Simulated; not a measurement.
Calculated with an electronic-structure code (gas phase, PBE0-D4/def2-TZVP geometries, no zero-point term in ΔE). CCSD(T)/CBS adds triple-zeta CCSD(T) − MP2 to the extrapolated MP2 energy (def2 sets, frozen cores). This one scheme is used for every species. DFT in def2-TZVPP. For Br outer-core shells are correlated without core-valence functions, which leaves a few kJ/mol of doubt a bond. Scalar relativity is left out up to krypton.

Consider the substitution at a C–F bond: `FC([SiH3])Br` + HCl → `[SiH3]C(Cl)Br` + H–F.

Question: Is it downhill or uphill in electronic energy at CCSD(T)/CBS, and by how much? (An estimate is asked.)

Answer: The calculation gave: Downhill: ΔE = -7.3 kcal/mol.

Question: What do these levels give: ωB97M-V, PBE0, CCSD/def2-TZVPP, HF/def2-QZVPP, HF/CBS(def2), MP2/CBS(def2)? (Estimate.)

Answer: Computed: ωB97M-V -4.2, PBE0 -4.2, CCSD/def2-TZVPP -5.0, HF/def2-QZVPP -1.2, HF/CBS(def2) -1.2, MP2/CBS(def2) -10.6 kcal/mol.

Largest T1 diagnostic among the species: 0.010.

The D4 term adds −1.9 kcal/mol with B3LYP and −1.0 kcal/mol with PBE0; it sums over pairs of atoms, weighted by their polarisabilities, and B3LYP, whose exchange is more repulsive, gets the larger term. From PBE to PBE0 (25 % exact exchange), in def2-TZVPP and without D4, ΔE moves by −0.8 kcal/mol. In def2-TZVPP, CCSD(T) changes the Hartree–Fock value by −4.6 kcal/mol (the triples alone add −0.7 kcal/mol) and MP2 changes it by −7.9 kcal/mol.

B3LYP here is the variant with VWN-RPA as its local correlation; programs differ in this.

Wall-clock times of runs on species here (2 to 8 atoms): B97M-V/def2-TZVPP single point (2 runs), 0.45 to 0.7 s each on 2 threads; PBE0-D4/def2-TZVP vibrational analysis (2 runs), 1.2 to 1.5 s each on 2 threads; PBE0-D4/def2-TZVP relaxation (4 runs), 0.65 to 22 s each on 2 to 4 threads; CCSD(T)/def2-TZVPP single point (4 runs), 0.25 to 94 s each on 2 to 4 threads. They ran on Arm Neoverse V1 or Arm Neoverse V2 (where recorded). Some hosts were shared with other jobs. The program was a development build.
